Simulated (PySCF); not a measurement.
# How methods differ on the excitation energy of Pu

Pu [Rn] 5f6 7s2 (7F) → Pu [Rn] 5f6 6d2 (high-spin determinant), as a difference of total energies. Calculation: PySCF 2.14, in cc-pVDZ-X2C (9s8p6d4f1g, 100 functions); the spin-free X2C one-electron Hamiltonian (Gaussian nucleus). Correlated levels: valence: [Xe] 4f14 5d10 frozen. The calculations carry no spin-orbit coupling.

```tsv
method	excitation energy (eV)
UHF	3.358
MP2 (valence)	4.150
SCS-MP2 (valence)	4.410
CCSD (valence)	4.161
CCSD(T) (valence)	4.268
```

How much does correlation contribute at CCSD(T) (valence)?

4.268 − (3.358) = 0.910 eV, measured against UHF.

A first-order spin-orbit estimate (lowest level to lowest level, LS coupling) adds -0.201 eV.

One determinant can mix LS terms or lose the atom's symmetry, so its energy needn't be that of a pure term.
